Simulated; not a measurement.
Starting geometry of a relaxation: GeH(CH3)3, start shape: trigonal monopyramidal, H at the apex.

```xyz
14

Ge     0.0000     0.0000    -0.1074
H      0.0000     0.0000     1.3963
C      1.9518     0.0000    -0.1074
H      2.3157     0.0000     0.9201
H      2.3157    -0.8898    -0.6211
H      2.3157     0.8898    -0.6211
C     -0.9759     1.6903    -0.1074
H     -1.1578     2.0054    -1.1349
H     -1.9284     1.5605     0.4063
H     -0.3872     2.4503     0.4063
C     -0.9759    -1.6903    -0.1074
H     -1.1578    -2.0054    -1.1349
H     -0.3872    -2.4503     0.4063
H     -1.9284    -1.5605     0.4063
```
Charge 0, spin multiplicity 1.

Describe the outcome of relaxing it with PBE-D3(BJ)/def2-TZVP, restricted as run.

After 10 energy evaluations the energy has fallen by 105.6 kJ/mol and the intended bonds are there, in a shape that is tetrahedral. The end point (Cs): first-order saddle, 124i cm⁻¹. The lowest imaginary mode moves mainly H4, H5, H6. The symmetry of the start probably held the run here.
Pushed off the saddle, the structure relaxes by a further 3.81 kJ/mol and now the bonds are those of the previous point, in a shape that is tetrahedral (now against before: another conformation, C–Ge–C–H torsions 59° against 1/59°). The end point (C3v): minimum.

Final geometry:
```xyz
14

Ge    -0.0005     0.0351     0.5223
H     -0.0016     0.1433     2.0764
C      1.8629     0.0206    -0.1214
H      2.4097    -0.8352     0.2960
H      1.8829    -0.0542    -1.2174
H      2.3812     0.9424     0.1741
C     -0.9576     1.5845    -0.2329
H     -0.9663     1.5247    -1.3300
H     -1.9963     1.6082     0.1226
H     -0.4678     2.5223     0.0608
C     -0.9049    -1.6344    -0.0083
H     -0.9128    -1.7278    -1.1030
H     -0.3855    -2.5061     0.4117
H     -1.9431    -1.6423     0.3493
```

Bonds are judged by distance (1.2 times the sum of covalent radii, 1.32 for bridging hydrogen, 1.5 where pieces are held stiffly; atoms across a flat four-ring of two O, N, S or halogen bridges, and doubly bridged s-block atoms, are not joined).
